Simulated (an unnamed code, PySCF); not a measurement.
Gas-phase reaction R1 → P1 + P2, each structure at its B3LYP-D3(BJ)/def2-TZVP stationary point, reached from a drawn start (curvature not checked).
R1, H7NO4Si (SMILES N[Si](O)(O)O.O) (charge 0, multiplicity 1, Z-matrix in Å and degrees):
```
Si
O 1 1.6311
H 2 0.9606 1 117.80
O 1 1.6377 2 108.73 3 -62.25
H 4 0.9652 1 113.97 2 175.40
O 1 1.6377 2 108.69 3 61.62
H 6 0.9651 1 113.99 2 -175.35
N 1 1.7340 2 111.07 3 179.69
H 8 1.0116 1 116.35 2 -65.40
H 8 1.0116 9 109.23 1 -134.19
H 8 2.0158 9 111.77 10 -124.10
O 11 0.9797 8 145.87 9 -118.77
H 12 0.9614 11 107.53 8 -179.91
```
P1: H4O4Si (SMILES O[Si](O)(O)O), charge 0, multiplicity 1.
P2, NH3 (SMILES N) (charge 0, multiplicity 1, Z-matrix in Å and degrees):
```
N
H 1 1.0136
H 1 1.0136 2 107.33
H 1 1.0136 2 107.32 3 -115.09
```

P less R. No zero-point or thermal terms. One arrangement of each flexible species, with no search for the lowest. No counterpoise correction.

Run with the unnamed code; PySCF for the D3/D4 terms. No computed number here is a measurement.

### Question
One of these levels gives 4.86 kcal/mol for the reaction energy. Which?
A. BLYP-D3(BJ)/def2-TZVPPD
B. revPBE-D3(BJ)/def2-TZVPPD
C. SVWN5/def2-TZVPPD
D. HF/aug-cc-pV(D+d)Z

### Answer
C, SVWN5/def2-TZVPPD. The others give -6.19 (HF/aug-cc-pV(D+d)Z), -1.52 (BLYP-D3(BJ)/def2-TZVPPD), -0.91 (revPBE-D3(BJ)/def2-TZVPPD)
